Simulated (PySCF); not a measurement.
Match the calculated data to a structure.

All candidates are C7H6FNSi.

| technique | computed result |
| --- | --- |
| NMR, other nuclei | isotropic shieldings of nuclei other than C and H, by class: -36 (1 N), 208 (1 F), 428 (1 Si) ppm [GIAO PBE0/pcSseg-1] |
| Rotational structure | rotational constants A, B, C: 3.947, 0.375, 0.366 GHz [GFN2-xTB] |
| 13C NMR | chemical shifts (computed TMS as zero) by class: 177.1 (1 C), 117.8 (1 C), 110.5 (1 C), 103.8 (1 C), 89.8 (1 C), 27.6 (1 C), 10.2 (1 C) ppm [GIAO PBE0/pcSseg-1] |
| 1H NMR | chemical shifts (computed TMS as zero) by class: 4.88 (1 H), 4.83 (1 H), 3.33 (1 H), 3.31 (1 H), 2.28 (1 H), 2.23 (1 H) ppm [GIAO PBE0/pcSseg-1] |
| Dipole | 2.49 D [PBE0/pcSseg-1] |

The electronic properties come from PySCF, for the isolated species, density fitting. Levels stand in brackets. Isolated species at its GFN2-xTB geometry, gas phase. NMR classes are plain means over equivalent atoms (diastereotopic ones count apart unless rotation or inversion swaps them), as if these changed places fast.

Problem. Which candidate is it?
A. `N#CCC#C[Si@@H]1C=C(F)C1`
B. `N#CC#C[C@@H]1C=C[C@@H](F)[SiH2]1`
C. `N#C/C=C1C=C/C(=C\F)[SiH2]/1`
D. `C#C[C@H](F)CC#C[SiH2]C#N`
E. `N#C/C=C1C=C/C(=C/F)[SiH2]\1`

Solution. A. It is `N#CCC#C[Si@@H]1C=C(F)C1`. Numbering: `[N:1]#[C:2][CH2:3][C:4]#[C:5][Si@@H:6]1[CH:7]=[C:8]([F:9])[CH2:10]1`. Its formula, C7H6FNSi, gives 6 degrees of unsaturation: 1 ring and 5 π bonds in the structure found. 7 carbons fall into 7 classes; from least to most shielded: vinylic C–F carbon [C8] (177.1 ppm), nitrile carbon [C2] (117.8 ppm), alkene CH carbon [C7] (110.5 ppm), alkyne carbon [C4] (103.8 ppm), alkyne carbon [C5] (89.8 ppm), ring sp3 carbon bound to silicon [C10] (27.6 ppm), sp3 carbon next to a nitrile [C3] (10.2 ppm). Hydrogen classes from least to most shielded: 1 H on an SiH silicon, Si6 (4.88 ppm), 1 H on an alkene CH carbon, C7 (4.83 ppm), 1 H on an sp3 carbon next to a nitrile, C3 (3.33 ppm), 1 H on an sp3 carbon next to a nitrile, C3 (3.31 ppm), 1 H on an sp3 carbon bound to silicon, C10 (2.28 ppm), 1 H on an sp3 carbon bound to silicon, C10 (2.23 ppm). The other shieldings belong to: -36 ppm, nitrile nitrogen [N1]; 208 ppm, vinyl fluorine [F9]; 428 ppm, SiH silicon [Si6]. The optimised geometry has point group C1 and is an asymmetric top.

The others, at the same levels:
- `N#C/C=C1C=C/C(=C/F)[SiH2]\1` fails: its computed 13C shifts are 168.4 (1 C), 167.5 (1 C), 149.0 (1 C), 145.6 (1 C), 124.5 (1 C), 121.4 (1 C), 108.2 (1 C) ppm, 1H shifts are 7.68 (1 H), 7.35 (1 H), 6.97 (1 H), 5.43 (1 H), 4.95 (2 H) ppm and rotational constant A is 3.740 GHz (against 3.947 GHz).
- `C#C[C@H](F)CC#C[SiH2]C#N` fails: its computed 13C shifts are 121.7 (1 C), 114.9 (1 C), 86.2 (1 C), 84.8 (1 C), 83.7 (1 C), 80.7 (1 C), 31.3 (1 C) ppm, 1H shifts are 5.45 (1 H), 4.71 (1 H), 4.69 (1 H), 3.14 (1 H), 3.03 (1 H), 2.22 (1 H) ppm and rotational constant A is 2.448 GHz (against 3.947 GHz).
- `N#C/C=C1C=C/C(=C\F)[SiH2]/1` fails: its computed 13C shifts are 170.2 (1 C), 162.2 (1 C), 148.8 (1 C), 144.7 (1 C), 125.2 (1 C), 119.8 (1 C), 110.9 (1 C) ppm, 1H shifts are 7.54 (1 H), 6.82 (1 H), 6.77 (1 H), 5.92 (1 H), 4.97 (2 H) ppm and rotational constant A is 3.475 GHz (against 3.947 GHz).
- `N#CC#C[C@@H]1C=C[C@@H](F)[SiH2]1` fails: its computed 13C shifts are 146.0 (1 C), 138.8 (1 C), 111.6 (1 C), 95.2 (1 C), 89.9 (1 C), 62.7 (1 C), 21.9 (1 C) ppm, 1H shifts are 6.64 (1 H), 6.13 (1 H), 6.10 (1 H), 4.63 (1 H), 4.59 (1 H), 3.27 (1 H) ppm and rotational constant A is 2.954 GHz (against 3.947 GHz).

Each candidate is one conformer, not necessarily the lowest. The conformers computed, where there is a choice (atom-mapped SMILES and torsion angles):
- `[CH:1]#[C:2][C@H:3]([F:4])[CH2:5][C:6]#[C:7][SiH2:8][C:9]#[N:10]`: C2–C3–C5–C6 -64°

The conformers of `N#CC#C[C@@H]1C=C[C@@H](F)[SiH2]1` aren't listed.

Run times: 5 timed runs behind this (PBE0/pcSseg-1 NMR shielding; inputs of 16 atoms) took 50 to 94 s of wall time each (median 76 s), on one thread of Arm Neoverse N1 or Arm Neoverse V1. The hosts were shared with other jobs.
